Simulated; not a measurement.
Correlation energies from several functionals, in hartree. Species: I20+ [Ar] 3d10 4s2 4p3; Bi4+ [Xe] 4f14 5d10 6s1; Tl+ [Hg]; Am [Rn] 5f7 7s2. Method: non-relativistic Kohn-Sham, exchange-only LDA, spin-polarised, spherical densities, point nucleus; computed with a radial shooting solver on a logarithmic mesh with Libxc functionals. Every spin shell is full or empty, so the densities are truly spherical. Functionals are evaluated on that one density, not self-consistently.

[
 {"functional": "PW92", "I20+": "-3.6353", "Bi4+": "-8.4669", "Tl+": "-8.3917", "Am": "-10.013"},
 {"functional": "VWN5", "I20+": "-3.6504", "Bi4+": "-8.5014", "Tl+": "-8.4258", "Am": "-10.053"},
 {"functional": "Wigner", "I20+": "-1.7454", "Bi4+": "-4.2915", "Tl+": "-4.3370", "Am": "-5.0412"},
 {"functional": "Chachiyo", "I20+": "-3.5946", "Bi4+": "-8.3778", "Tl+": "-8.3004", "Am": "-9.9019"},
 {"functional": "LYP", "I20+": "-1.7761", "Bi4+": "-4.3754", "Tl+": "-4.3716", "Am": "-5.1559"},
 {"functional": "P86", "I20+": "-2.1264", "Bi4+": "-5.5860", "Tl+": "-5.5508", "Am": "-6.6984"},
 {"functional": "PW91", "I20+": "-1.9989", "Bi4+": "-5.3439", "Tl+": "-5.2997", "Am": "-6.3918"},
 {"functional": "OP (B88)", "I20+": "-1.7174", "Bi4+": "-4.3036", "Tl+": "-4.2857", "Am": "-5.0620"},
 {"functional": "TPSS", "I20+": "-1.7991", "Bi4+": "-4.9744", "Tl+": "-4.9388", "Am": "-5.9657"},
 {"functional": "revTPSS", "I20+": "-1.8158", "Bi4+": "-5.0116", "Tl+": "-4.9805", "Am": "-6.0141"},
 {"functional": "SCAN", "I20+": "-1.8120", "Bi4+": "-4.9931", "Tl+": "-4.9790", "Am": "-6.0401"}
]

Run times: 4 timed runs behind this took 0.23 to 0.47 s of wall time each, on one thread (processor not recorded).
